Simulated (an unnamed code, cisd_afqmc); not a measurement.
Species: Co, charge 1, triplet.

Total energies in cc-pwCVTZ-DK, 16 correlated electrons, 5 frozen orbitals. UHF or UKS for unpaired electrons; spin-orbit terms are left out. The -DK rows use spin-free X2C, correlate 3s3p of the metal (1s2s2p frozen) and give its partners the cc-pVXZ-DK valence sets. The Monte Carlo rows (phaseless AFQMC, CISD trial, step 0.005/hartree) carry one-sigma bars that omit the constraint's bias. Outlying blocks are dropped, and bars are widened where a walk drifts. Over all cases where full CI ran beside it in this data, AFQMC minus full CI had a median of +0.1 mEh and passed +0.4 mEh in a tenth of the cases. Open-shell metal atoms are single determinants, not pure terms. The HF row here is not the lowest UHF solution: a spin-contaminated one (S² = 3.01) lies at -1391.6158 Eh, but its CCSD(T) energy is higher, at -1392.2658 Eh, so all rows use the nearly pure triplet (S² = 2.005).

```
method         program          energy (Eh)  minus CCSDT(Q) (mEh)
----------  ----------  -------------------  --------------------
HF             unnamed          -1391.58264                710.59
MP2            unnamed          -1392.33366                -40.43
CCSD           unnamed          -1392.27526                 17.97
CCSD(T)        unnamed          -1392.29381                 -0.58
CCSDT(Q)       unnamed          -1392.29323                  0.00
AFQMC/CISD  cisd_afqmc  -1392.2927 ± 0.0006             0.5 ± 0.6
```

The unnamed code is a quantum-chemistry and plane-wave program.
